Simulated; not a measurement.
dibenziodolium, `c1ccc2c(c1)[I+]c1ccccc1-2` was relaxed with PBE-D4 (def2-SVP) in these states: charge +1 singlet, neutral doublet. The geometries follow in no particular order.

In the def2 sets I takes a core potential; there is no spin–orbit coupling.

A:

```
atom   x (Å)   y (Å)   z (Å)
  C1   3.381  -1.121   0.269
  C2   2.616  -1.558  -0.826
  C3   1.287  -1.153  -0.983
  C4   0.676  -0.291  -0.043
  C5   1.497   0.111   1.032
  C6   2.821  -0.263   1.233
  I7   0.416   1.405   2.351
  C8  -1.149   1.063   0.932
  C9  -2.419   1.621   1.034
 C10  -3.330   1.293   0.014
 C11  -2.946   0.443  -1.038
 C12  -1.656  -0.094  -1.095
 C13  -0.701   0.205  -0.096
 H14   4.426  -1.444   0.386
 H15   3.068  -2.229  -1.571
 H16   0.703  -1.505  -1.846
 H17   3.415   0.081   2.091
 H18  -2.715   2.285   1.857
 H19  -4.346   1.712   0.052
 H20  -3.669   0.196  -1.828
 H21  -1.373  -0.757  -1.926
```

B:

```tsv
atom	x (Å)	y (Å)	z (Å)
C1	-3.284	-0.044	1.392
C2	-2.999	-0.918	0.327
C3	-1.726	-0.942	-0.257
C4	-0.705	-0.085	0.217
C5	-1.031	0.768	1.277
C6	-2.283	0.816	1.878
I7	0.675	2.125	1.987
C8	1.557	0.887	0.271
C9	2.877	1.053	-0.128
C10	3.353	0.260	-1.189
C11	2.496	-0.667	-1.809
C12	1.169	-0.810	-1.382
C13	0.671	-0.022	-0.318
H14	-4.288	-0.031	1.845
H15	-3.783	-1.591	-0.053
H16	-1.522	-1.633	-1.089
H17	-2.486	1.509	2.711
H18	3.534	1.785	0.371
H19	4.395	0.366	-1.530
H20	2.868	-1.287	-2.639
H21	0.513	-1.540	-1.880
```

**Question.** Judge from the bond lengths which geometry belongs to which state (an estimate).

**Answer.** A is the charge +1 singlet (I7–C8 2.140 Å, C5–I7 2.140 Å, C4–C13 1.464 Å); B is the neutral doublet (I7–C8 2.293 Å, C5–I7 2.293 Å, C4–C13 1.477 Å).

Run times: of two timed runs behind this (PBE-D4/def2-SVP relaxation; inputs of 21 atoms), the shorter took 20 s of wall time and the longer 38 s, on 4 threads of Arm Neoverse V1. Launch command: `dft run in.yaml --threads 4 --pin off --events-out ev --progress --plain --max-ram 6963MiB`. The hosts were shared, so the times are rough. The program was a development build.
